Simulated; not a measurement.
A set of 12 reactions (redistribution), with CCSD(T)/CBS values in kJ/mol:

```
                                                                                                               reaction      ΔE
                                          `[GeH3][TeH]` + `N[BH][Al]1[CH2][O]1` → `[TeH][Al]1[CH2][O]1` + `N[BH][GeH3]`   -65.2
                                                `C[SiH2][BH][ZnH]` + `CN(C)[SiH3]` → `C[SiH2]N(C)[SiH3]` + `C[BH][ZnH]`  -142.3
                          `C[CH2][Al]([CH3])[F]` + `O/C([SiH3])=C/[SiH3]` → `C[CH2][Al]([F])[SiH3]` + `C/C=C(\O)[SiH3]`    36.2
                                                `[NH2][GeH2][SiH2]O` + `C[Se]CO` → `C[Se][SiH2]O` + `[NH2][GeH2][CH2]O`   -65.3
                                                    `CO[SiH](S)Cl` + `[SiH3]CC=[Se]` → `CO[SiH]([SiH3])S` + `ClCC=[Se]`   173.9
                                                      `CB[SiH2]C` + `C[CH2][GeH2][CH3]` → `C[SiH2][GeH2][CH3]` + `CBCC`   -55.6
                              `[SiH3][O][In]([SH])[Cl]` + `[CH3][Mg][OH]` → `[CH3][In]([SH])[Cl]` + `[OH][Mg][O][SiH3]`  -117.4
                                                                  `O[SiH]1C=C1S` + `N[Si]O` → `N[SiH]1C=C1S` + `O[Si]O`    -6.5
`[OH][Sn][F]` + `F[B-]1(Cl)OC(C(F)(F)F)=CC(C(F)(F)F)=[O+]1` → `[OH][Sn-]1[O]C(C(F)(F)F)=CC(C(F)(F)F)=[O+]1` + `FB(F)Cl`   -50.9
                                                   `C=[CH][AlH][CH3]` + `O[SiH2]OCS` → `[CH3][AlH][O]CS` + `C=C[SiH2]O`   -39.0
                                   `C=[CH][AlH][CH3]` + `F[Si](F)(F)[SiH2]Cl` → `[CH3][AlH][SiH2]Cl` + `C=C[Si](F)(F)F`   -25.5
                                                            `COB(F)OC` + `C[O][Sn][CH3]` → `COB(OC)OC` + `[CH3][Sn][F]`   -24.0
```

Isolated molecules relaxed with PBE0-D4/def2-TZVP; ΔE leaves out vibrations. CBS: MP2 limit from def2 TZ/QZ plus the TZ coupled-cluster correction, frozen cores. This one scheme is used for every species. Double bonds are as drawn, so ΔE can hold a change between cis and trans. Functionals use def2-TZVPP. B3LYP here is the variant with VWN-RPA as its local correlation; programs differ in this. Elements past krypton have def2 core potentials. For Ge, In, Mg, Se, Sn, Te outer-core shells are correlated without core-valence functions, which leaves a few kJ/mol of doubt a bond. Scalar relativity is left out up to krypton. Each species was taken in one conformer, which may not be the lowest. Close contacts that the SMILES don't draw, and that count in the energies: S···Al 2.56 Å in `[CH3][AlH][O]CS`.

(1) Give the mean, mean absolute and largest difference (level minus CCSD(T)/CBS, kJ/mol) for: PBE-D4, PBE0-D4, B3LYP-D4, ωB97M-V, B2PLYP, PBE, r2SCAN, PBE0, B3LYP, MP2/def2-TZVPP, CCSD/def2-TZVPP, SCS-MP2/def2-QZVPP, HF/CBS(def2), CCSD/CBS(def2). (Estimate.)

The largest T1 diagnostic in the set is 0.018, for `[OH][Sn][F]` (customary mark 0.02).

CCSD(T)/CBS is a level of theory with its own doubt, and the functionals carry their triple-zeta basis error, so these figures describe this set and don't rank the functionals.

Answers

(1) The calculation gave: 
| level | mean | mean absolute | largest |
| --- | --- | --- | --- |
| PBE-D4 | 1.8 | 8.9 | -15.6 |
| PBE0-D4 | 0.3 | 5.6 | 9.6 |
| B3LYP-D4 | 1.4 | 3.4 | 11.2 |
| ωB97M-V | 1.8 | 3.8 | 7.8 |
| B2PLYP | 1.1 | 2.1 | 6.5 |
| PBE | 1.8 | 9.3 | 17.0 |
| r2SCAN | 0.5 | 4.0 | -9.6 |
| PBE0 | 0.3 | 6.4 | 11.8 |
| B3LYP | 1.2 | 4.2 | 11.8 |
| MP2/def2-TZVPP | 0.4 | 4.1 | 10.7 |
| CCSD/def2-TZVPP | 0.1 | 2.0 | -4.2 |
| SCS-MP2/def2-QZVPP | 0.1 | 3.1 | -6.0 |
| HF/CBS(def2) | -0.8 | 7.0 | 15.1 |
| CCSD/CBS(def2) | -0.5 | 1.4 | -2.9 |

Wall times of runs on species here (4 to 17 atoms): PBE-D4/def2-TZVPP single point (47 runs), 0.65 to 14 s each on 2 to 11 threads, plus one NVIDIA H100 GPU for 5 of the runs; B3LYP-D4/def2-TZVPP single point (47 runs), 0.85 to 20 s each on 2 to 11 threads, plus one NVIDIA H100 GPU for 5 of the runs; wB97M-V/def2-TZVPP single point (47 runs), 2.4 to 39 s each on 2 to 11 threads, plus one NVIDIA H100 GPU for 5 of the runs; MP2/def2-QZVPP single point (41 runs), 3.4 to 96 s each on 2 to 11 threads, plus one NVIDIA H100 GPU for 7 of the runs; CCSD(T)/def2-QZVPP single point (4 runs), 3.1 s to 2.1 min each on 2 to 4 threads, plus one NVIDIA H100 GPU for 2 of the runs; PBE0-D4/def2-TZVP vibrational analysis (31 runs), 15 s to 10 min each on 2 to 4 threads, plus one NVIDIA H100 GPU for 4 of the runs. They ran on various AMD EPYC, Arm Neoverse and Intel Xeon processors (where recorded). Some hosts and some GPUs were shared, so the times are rough. The program was a development build.
